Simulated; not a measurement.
`CB(O)[SeH]` + `CB(O)[SiH3]` → `CB(C)[SeH]` + `OB(O)[SiH3]`  (redistribution)

Calculated with an electronic-structure code (gas phase, PBE0-D4/def2-TZVP geometries, no zero-point term in ΔE). CCSD(T)/CBS is the MP2 limit (def2-TZVPP, def2-QZVPP) plus CCSD(T) − MP2 in def2-TZVPP, frozen cores. Functionals use def2-TZVPP. HSE06 is defined as in plane-wave codes. For Se outer-core shells are correlated without core-valence functions, which leaves a few kJ/mol of doubt a bond. Scalar relativity is left out up to krypton. Each species was taken in one conformer, which may not be the lowest.

(1) Is it downhill or uphill in electronic energy at CCSD(T)/CBS, and by how much? (An estimate is asked.)

(2) What do these levels give: revPBE-D4, r2SCANh-D4, HSE06-D4, CAM-B3LYP, RPA@PBE/def2-TZVPP, MP2/CBS(def2)? (Estimate.)

Largest T1 diagnostic among the species: 0.014.

Results:

(1) The calculation gave: Nearly level: ΔE = -2.8 kJ/mol.

(2) The program gave: revPBE-D4 0.5, r2SCANh-D4 -0.3, HSE06-D4 -0.2, CAM-B3LYP -0.1, RPA@PBE/def2-TZVPP -1.1, MP2/CBS(def2) -4.1 kJ/mol.

Leaving LDA and LC-ωPBE aside and taking each functional with its dispersion term where it has one, the values, not all of them listed here, spread over 3.6 kJ/mol, from BHLYP-D4 to B97M-V. At CCSD(T), def2-SVP lies +5.4 kJ/mol from the extrapolated value and def2-TZVPP +0.6 kJ/mol.

Wall times of runs on species here (9 to 11 atoms): revPBE-D4/def2-TZVPP single point (4 runs), 1.6 to 2.8 s each; PBE0-D4/def2-TZVP vibrational analysis (4 runs), 97 s to 3.1 min each. They ran on 2 to 4 threads of various Arm Neoverse and Intel Xeon processors. The hosts were shared with other jobs. The program was a development build.
